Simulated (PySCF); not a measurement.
C₆H₁₅AlS.
Numbering: `[CH3:1][C@@H:2]1[CH2:3][C@H:4]1[AlH2-:5][S+:6]([CH3:7])[CH3:8]` (hydrogens: H9, H10, H11 on C1; H12 on C2; H13, H14 on C3; H15 on C4; H16, H17 on Al5; H18, H19, H20 on C7; H21, H22, H23 on C8)

Computed with PySCF, PBE0-D3(BJ)/def2-SVP geometry optimisation, gas phase.

Question: List the bond lengths, angles and torsions at this level.

Answer: 
```
                  bond  length (Å)   order
                 C1–C2       1.506  single
                 C2–C3       1.491  single
                 C3–C4       1.519  single
                C4–Al5       1.960  single
                Al5–S6       2.474  single
                 S6–C7       1.804  single
                 S6–C8       1.804  single
                 C2–C4       1.518  single
 C1–H9, C1–H10, C1–H11       1.103  single
                C2–H12       1.099  single
                C3–H13       1.095  single
                C3–H14       1.095  single
                C4–H15       1.099  single
               Al5–H16       1.605  single
               Al5–H17       1.615  single
C7–H18, C7–H19, C7–H20       1.099  single
C8–H21, C8–H22, C8–H23       1.099  single
```

Bonds in one row agree within 0.01 Å and their mean is given. Orders are formal, as drawn. A selection of angles:
```
    angle  degrees
 C1–C2–C3    120.6
 C1–C2–C4    120.8
 C3–C2–C4     60.6
 C2–C3–C4     60.6
C3–C4–Al5    121.0
 C2–C4–C3     58.8
C2–C4–Al5    121.1
C4–Al5–S6    100.2
Al5–S6–C7    100.3
Al5–S6–C8    101.5
 C7–S6–C8    101.2
```

Dihedral angles: C1–C2–C3–C4 -110° (anticlinal); C2–C3–C4–Al5 -110° (anticlinal); C3–C4–Al5–S6 146° (anticlinal); C4–Al5–S6–C7 -169° (antiperiplanar); C1–C2–C4–C3 110° (anticlinal).

Of the pairs four or more bonds apart, C2···H22 is among the closest relative to their van der Waals radii: 2.95 Å, 102 % of the sum of Bondi's values. The C–C distances run from 1.491 Å (C2–C3, drawn single) to 1.519 Å (C3–C4, drawn single), a spread of 0.028 Å. Al5 (aluminium bonded to C, S and 2 H) has angles from 96.6° to 121.6°. S6 (sulfur bonded to Al and 2 C) is pyramidal (angles 101.5°, 101.2° and 100.3°, sum 303.0°, 0.90 Å off the plane of its three neighbours). The 3-membered ring C2–C3–C4 has internal angles of 58.8° to 60.6°.

Point group: C1 (no symmetry element, even within 0.4 Å). No PBE0-D3(BJ)/def2-SVP frequencies stand behind this structure, so it isn't proved a minimum. One conformer, not necessarily the lowest.

The PBE0-D3(BJ)/def2-SVP geometry optimisation behind this (23 atoms in its input) needed 5.8 min of wall time on one thread (processor not recorded).
